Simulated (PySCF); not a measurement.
Several species in one continuum solvent.

Computed with PySCF at PBE0/pcSseg-1, non-relativistic, each on one gas-phase PBE0-D3(BJ)/def2-SVP geometry that isn't relaxed in the solvent. The solvent is an IEF-PCM continuum (cavity from Bondi-type radii × 1.2). Only the electrostatic response of the medium enters.

Task: Order them by E(solvent) − E(gas) in chloroform (ε = 4.711), most negative first (kcal/mol).
A. `[Cl:1][CH2:2][C:3]1=[CH:4][C:5]2([CH:6]=[CH:7]1)[CH2:8][CH2:9]2` with Cl1–C2–C3–C4 121°
B. `[O:1]=[S:2]=[N:3][c:4]1[cH:5][cH:6][cH:7][cH:8][cH:9]1` with S2–N3–C4–C5 179° (thionyl aniline)
C. `[CH3:1][CH2:2][c:3]1[cH:4][cH:5][cH:6][c:7]([Cl:8])[cH:9]1` with C1–C2–C3–C4 -89° (1-chloro-3-ethylbenzene)
D. `C1=CNN=C1`

Result: D (-5.2), A (-4.0), B (-3.6), C (-2.4).

```tsv
SMILES	charge	ΔE (kcal/mol)	polarisation term (kcal/mol)	HOMO shift (eV)	dipole gas (D)	dipole solvent (D)	atoms
c1cn[nH]c1	0	-5.2	-5.8	-0.06	2.32	2.86	9
ClCC1=CC2(C=C1)CC2	0	-4.0	-4.5	+0.02	3.12	3.85	18
O=S=Nc1ccccc1	0	-3.6	-3.9	+0.02	2.35	2.91	14
CCc1cccc(Cl)c1	0	-2.4	-2.6	-0.03	2.06	2.55	18
```

The polarisation term is half the interaction of the solute with the induced surface charges.

Run times: 8 timed runs behind this (PBE0/pcSseg-1 NMR shielding; inputs of 9 to 18 atoms) took 5.7 to 37 s of wall time each (median 29 s), on one thread of Arm Neoverse N1 (where recorded). Some hosts were shared with other jobs.
